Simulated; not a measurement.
Results of a calculation; reference values are marked as such.
Cm+, configuration [Rn] 5f7.25 7s1.75 (fractional occupations, a model configuration). Level of theory: scalar-relativistic Kohn-Sham, PBE, spin-polarised, spherical densities, finite nucleus; open shells are filled with parallel spins first (spin-orbit coupling, left out, can overturn this in heavy ions); Fermi nuclear charge, rms radius 5.8153 fm (a radial shooting solver on a logarithmic mesh with Libxc functionals).

Normalised radial functions P(r) = r R(r), r in bohr:

r	5f down	7s down	6d up
0.000616	0.0000	0.0193	0.0000
0.0008415	0.0000	0.0235	0.0000
0.001159	0.0000	0.0285	0.0000
0.001596	0.0000	0.0339	0.0000
0.00218	0.0000	0.0392	0.0001
0.003003	0.0000	0.0440	0.0002
0.004135	0.0000	0.0470	0.0004
0.005649	0.0000	0.0461	0.0008
0.007779	0.0001	0.0389	0.0019
0.01071	0.0002	0.0228	0.0042
0.01464	0.0006	-0.0027	0.0090
0.02016	0.0020	-0.0356	0.0187
0.02776	0.0058	-0.0637	0.0367
0.03792	0.0156	-0.0671	0.0651
0.05222	0.0404	-0.0269	0.1031
0.07191	0.0949	0.0486	0.1339
0.09825	0.1928	0.0977	0.1227
0.1353	0.3370	0.0455	0.0332
0.1863	0.4669	-0.0881	-0.1128
0.2545	0.4565	-0.1260	-0.1902
0.3505	0.1868	0.0389	-0.0727
0.4789	-0.2922	0.1911	0.1750
0.6595	-0.7645	0.0516	0.2936
0.9082	-0.9516	-0.2400	0.0858
1.241	-0.8358	-0.2629	-0.2979
1.709	-0.5769	0.0750	-0.5961
2.353	-0.3256	0.4732	-0.6511
3.215	-0.1551	0.6166	-0.5154
4.427	-0.0575	0.4631	-0.2989
6.097	-0.0149	0.2057	-0.1176
8.329	-0.0024	0.0511	-0.0284
11.47	-0.0002	0.0055	-0.0032

5f down: eigenvalue -10.808 eV, 1 radial node at r = 0.400 bohr, <r> = 1.27 bohr, 90 % of the charge inside 2.08 bohr. 7s down: eigenvalue -9.756 eV, 6 radial nodes at r = 0.0142, 0.0590, 0.152, 0.331, 0.697, 1.62 bohr, <r> = 3.59 bohr, 90 % of the charge inside 5.19 bohr. 6d up (empty): eigenvalue -8.619 eV, 3 radial nodes at r = 0.146, 0.386, 0.978 bohr, <r> = 2.74 bohr, 90 % of the charge inside 4.23 bohr.

Run time: the calculation behind this took 0.48 s on one thread (processor not recorded).
